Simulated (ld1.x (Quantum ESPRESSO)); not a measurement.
## Po: excitation energies, all-electron against TM semilocal

ld1.x (Quantum ESPRESSO) 7.5 input, shortened:

```
&input
   title='Po', zed=84., rel=1, dft='PZ', iswitch=3,
   config='[Xe] 4f14 5d10 6s2 6p2'
 /
 &inputp
   pseudotype=1, tm=.true., lloc=0,
   nlcc=.true.
 /
2
6P  2  1   2.00   0.00  2.00  2.00  0.0
6S  1  0   2.00   0.00  1.85  1.85  0.0
 &test
   configts(1)='6s2 6p2'
 /
```

Energies are relative to the spin-unpolarised reference configuration 6s2 6p2; without spin polarisation the order of configurations can differ from experiment. Spin-polarised rows fill each open shell by Hund’s rule, majority spin first.

```tsv
valence configuration	charge	ΔE all-electron (eV)	error AE − PS (meV)
6s2 6p4	0	-26.717	-15
6s2 6p3	+1	-17.285	-3.3
6s2 6p1	+3	25.874	-39
6s1 6p5	0	-15.156	+0.1
6s2 6p0	+4	60.890	-182
6s1 6p4	+1	-5.041	-1.5
6s0 6p6	0	-3.244	-26
6s2 6p2 (spin-polarised)	+2	-0.629	+2.3
6s2 6p4 (spin-polarised)	0	-27.160	-12
```

Run time: the run behind this took 2.8 s on one thread (processor not recorded).
